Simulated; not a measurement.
The numbers below are computed, except where a source is named.
The lanthanum ion La2+, 55 electrons, occupied as [Xe] 6d1 (not the ground configuration).

Code: a radial shooting solver on a logarithmic mesh with Libxc functionals. Model: scalar-relativistic Kohn-Sham, PBE, spin-polarised, spherical densities, finite nucleus; open shells are filled with parallel spins first (spin-orbit coupling, left out, can overturn this in heavy ions); Fermi nuclear charge, rms radius 4.855 fm.

Energy parts (hartree):
part                       energy
total                  -8491.9407
kinetic                 8981.8189
electron-nucleus      -20514.3821
Hartree                 3243.2121
exchange-correlation    -202.5897

Orbitals (lengths in bohr, moments of r in powers of bohr; r(max) is where P^2 peaks; r(90%) holds 90 % of the orbital's charge):
1s up: occ. 1; eigenvalue (hartree) -1424.640; r(90%) 0.0452; r(max) 0.01608
1s down: occ. 1; eigenvalue (hartree) -1424.640; r(90%) 0.0452; r(max) 0.01608
2s up: occ. 1; eigenvalue (hartree) -227.3550; r(90%) 0.166; r(max) 0.09094
2s down: occ. 1; eigenvalue (hartree) -227.3547; r(90%) 0.166; r(max) 0.09094
2p up: occ. 3; eigenvalue (hartree) -203.8481; r(90%) 0.153; r(max) 0.07313
2p down: occ. 3; eigenvalue (hartree) -203.8479; r(90%) 0.153; r(max) 0.07313
3s up: occ. 1; eigenvalue (hartree) -49.15173; r(90%) 0.419; r(max) 0.2604
3s down: occ. 1; eigenvalue (hartree) -49.15159; r(90%) 0.419; r(max) 0.2604
3p up: occ. 3; eigenvalue (hartree) -41.64426; r(90%) 0.424; r(max) 0.2548
3p down: occ. 3; eigenvalue (hartree) -41.64410; r(90%) 0.424; r(max) 0.2548
3d up: occ. 5; eigenvalue (hartree) -30.85605; r(90%) 0.407; r(max) 0.2101
3d down: occ. 5; eigenvalue (hartree) -30.85581; r(90%) 0.407; r(max) 0.2101
4s up: occ. 1; eigenvalue (hartree) -10.45322; r(90%) 0.939; r(max) 0.6083
4s down: occ. 1; eigenvalue (hartree) -10.45280; r(90%) 0.939; r(max) 0.6083
4p up: occ. 3; eigenvalue (hartree) -8.01131; r(90%) 1.01; r(max) 0.6353
4p down: occ. 3; eigenvalue (hartree) -8.01092; r(90%) 1.01; r(max) 0.6353
4d up: occ. 5; eigenvalue (hartree) -4.47702; r(90%) 1.15; r(max) 0.6716
4d down: occ. 5; eigenvalue (hartree) -4.47660; r(90%) 1.15; r(max) 0.6716
5s up: occ. 1; eigenvalue (hartree) -2.07544; r(90%) 2.20; r(max) 1.406
5s down: occ. 1; eigenvalue (hartree) -2.07306; r(90%) 2.20; r(max) 1.405
5p up: occ. 3; eigenvalue (hartree) -1.45558; r(90%) 2.54; r(max) 1.576
5p down: occ. 3; eigenvalue (hartree) -1.45307; r(90%) 2.54; r(max) 1.575
5d down: occ. 0; eigenvalue (hartree) -0.67591; r(90%) 3.65; r(max) 2.058
5d up: occ. 0; eigenvalue (hartree) -0.67540; r(90%) 3.63; r(max) 2.053
6s down: occ. 0; eigenvalue (hartree) -0.58897; r(90%) 4.97; r(max) 3.314
6s up: occ. 0; eigenvalue (hartree) -0.58570; r(90%) 5.30; r(max) 3.289
6p up: occ. 0; eigenvalue (hartree) -0.45012; r(90%) 6.32; r(max) 4.208
6d up: occ. 1; eigenvalue (hartree) -0.29094; r(90%) 8.27; r(max) 5.688

The highest occupied level is 6d up at -7.917 eV. The configuration is held as typed, so some empty levels lie below it. The spin density at the nucleus is -0.1558 e/bohr^3 (1s -0.0027, 2s -0.0227, 3s -0.0029, 4s 0.0402, 5s -0.1678). Spin moment in Bohr magnetons: 1. The density falls to 0.001 e/bohr^3 at r = 3.59 bohr. The electron density at the nucleus is 3.648e+05 e/bohr^3 (large components only). Summed over all electrons, <r^2> = 77.77 bohr^2, which gives a Langevin (diamagnetic) susceptibility term of -61.6 x 10^-6 cm^3/mol.

Time and hardware: the run behind this took 0.29 s of wall time on one thread (processor not recorded).
